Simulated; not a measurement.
Values are calculated unless marked as measured or tabulated.
Rn LVII, 30 electrons, occupied as [Ar] 3d10 4s2. Code: a radial shooting solver on a logarithmic mesh with Libxc functionals. Model: scalar-relativistic Kohn-Sham, exchange-only LDA, spin-polarised, spherical densities, point nucleus.

Normalised radial functions P(r) = r R(r), r in bohr:

| r | 3s | 3d |
|---|---|---|
| 0.0007354 | 0.3848 | 0.0000 |
| 0.0008291 | 0.4184 | 0.0000 |
| 0.0009349 | 0.4543 | 0.0001 |
| 0.001054 | 0.4926 | 0.0001 |
| 0.001179 | 0.5304 | 0.0001 |
| 0.001329 | 0.5731 | 0.0002 |
| 0.001499 | 0.6180 | 0.0002 |
| 0.00169 | 0.6647 | 0.0003 |
| 0.00189 | 0.7097 | 0.0004 |
| 0.002131 | 0.7589 | 0.0006 |
| 0.002403 | 0.8086 | 0.0008 |
| 0.002709 | 0.8580 | 0.0011 |
| 0.00303 | 0.9028 | 0.0015 |
| 0.003417 | 0.9482 | 0.0021 |
| 0.003852 | 0.9894 | 0.0028 |
| 0.004343 | 1.0244 | 0.0039 |
| 0.004858 | 1.0496 | 0.0052 |
| 0.005477 | 1.0659 | 0.0072 |
| 0.006176 | 1.0683 | 0.0098 |
| 0.006963 | 1.0536 | 0.0135 |
| 0.007788 | 1.0211 | 0.0181 |
| 0.008781 | 0.9627 | 0.0246 |
| 0.009901 | 0.8763 | 0.0335 |
| 0.01116 | 0.7585 | 0.0455 |
| 0.01249 | 0.6180 | 0.0604 |
| 0.01408 | 0.4332 | 0.0814 |
| 0.01587 | 0.2133 | 0.1092 |
| 0.0179 | -0.0390 | 0.1458 |
| 0.02002 | -0.2986 | 0.1898 |
| 0.02257 | -0.5933 | 0.2501 |
| 0.02545 | -0.8912 | 0.3270 |
| 0.02869 | -1.1732 | 0.4238 |
| 0.03209 | -1.4016 | 0.5349 |
| 0.03618 | -1.5834 | 0.6792 |
| 0.0408 | -1.6720 | 0.8515 |
| 0.046 | -1.6402 | 1.0527 |
| 0.05145 | -1.4826 | 1.2650 |
| 0.05801 | -1.1655 | 1.5143 |
| 0.06541 | -0.6984 | 1.7778 |
| 0.07375 | -0.1037 | 2.0421 |
| 0.08249 | 0.5285 | 2.2739 |
| 0.093 | 1.2296 | 2.4862 |
| 0.1049 | 1.8819 | 2.6386 |
| 0.1182 | 2.4083 | 2.7090 |
| 0.1322 | 2.7282 | 2.6861 |
| 0.1491 | 2.8498 | 2.5589 |
| 0.1681 | 2.7384 | 2.3299 |
| 0.1895 | 2.4278 | 2.0168 |
| 0.212 | 2.0160 | 1.6752 |
| 0.239 | 1.5212 | 1.2916 |
| 0.2695 | 1.0479 | 0.9277 |
| 0.3039 | 0.6538 | 0.6150 |
| 0.3399 | 0.3816 | 0.3864 |
| 0.3832 | 0.1908 | 0.2129 |
| 0.4321 | 0.0835 | 0.1046 |
| 0.4872 | 0.0315 | 0.0452 |
| 0.5449 | 0.0109 | 0.0181 |
| 0.6144 | 0.0029 | 0.0058 |
| 0.6927 | 0.0006 | 0.0015 |
| 0.781 | 0.0001 | 0.0003 |
| 0.8736 | 0.0000 | 0.0001 |
| 0.985 | 0.0000 | 0.0000 |

3s: eigenvalue -7449.5 eV, 2 radial nodes at r = 0.0176, 0.0752 bohr, <r> = 0.160 bohr, 90 % of the charge inside 0.234 bohr. 3d: eigenvalue -5962.9 eV, 0 radial nodes, <r> = 0.146 bohr, 90 % of the charge inside 0.225 bohr.

Time and hardware: the run behind this took 0.17 s on one thread (processor not recorded).
